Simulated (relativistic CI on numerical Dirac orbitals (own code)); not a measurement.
## Sensitivity of the levels of Mc XXXVI to α and to the nuclear radius

Method of calculation: Dirac-Coulomb-Breit CI, KLI orbitals optimised for each configuration, derivatives by finite differences, unscaled Slater integrals, QED left out (own radial code, finite nucleus).

Configuration list (outside the closed core [Xe] 4f14): 5d10 5f 6s, 5d10 5f2, 5d10 6s2, 5d10 5f 6p, 5d9 5f2 6s, 5d10 6s 6p, 5d10 5f 6d, 5d9 5f3. Levels of other configurations are missing.

With x = (α/α₀)² − 1 an excitation energy changes as ω = ω₀ + qx; K = 2q/ω₀ is the relative enhancement. Terms are leading LS components, so labels can repeat. The field-shift factor is F = δν/δ⟨r²⟩ for the transition from the lowest level.

Lowest level 5d10 5f2 3H_4.

```tsv
Level	ω₀ (cm⁻¹)	q (cm⁻¹)	F (GHz/fm²)
5d10 5f2 3F_2	19628	93.4	9.12
5d10 5f2 3P_0	72471	-1517	57.1
5d10 5f2 3H_5	84130	73360	63.3
5d10 5f2 1G_4	94230	71460	68.8
5d10 5f2 3F_3	95271	72690	68
5d10 5f2 1I_6	120372	77600	75.6
5d10 5f2 3P_2	122057	70830	75.2
5d10 5f2 3P_1	135669	71270	81.6
5d10 5f2 3H_6	183168	140000	127
5d10 5f2 3F_4	183369	146000	132
5d10 5f2 1D_2	213403	143200	142
5d10 5f 6s 3F°_2	241601	-2.109e+06	17300
5d10 5f 6s 3F°_3	248260	-2.103e+06	17300
5d10 5f2 1S_0	267688	95840	474
5d10 5f 6s 3F°_4	329442	-2.036e+06	17400
5d10 5f 6s 1F°_3	340870	-2.025e+06	17300
5d10 6s2 1S_0	505619	-4.189e+06	34400
5d10 5f 6p 3G_3	688746	-2.005e+06	4580
5d10 5f 6p 3F_2	703167	-1.984e+06	4540
5d10 5f 6p 3D_3	782584	-1.922e+06	4630
5d10 5f 6p 3G_4	789835	-1.914e+06	4600
5d10 6s 6p 3P°_0	903803	-4.135e+06	22000
5d10 6s 6p 3P°_1	942177	-4.119e+06	21900
```

At this charge transitions that keep the count of f electrons are usually good to a few per cent. Terms inside the open d or f shell come out 10 to 20 % too wide with unscaled integrals. Levels that differ in their count of f electrons can be misplaced by several ten thousand cm⁻¹, since the correlation energy of f electrons is missing or only estimated; rates across such gaps can be off by orders of magnitude.

(1) Which transition from the lowest level has the largest |K|?

Answers

(1) 5d10 5f 6s 3F°_2 at 241601 cm⁻¹, K = -17.5.
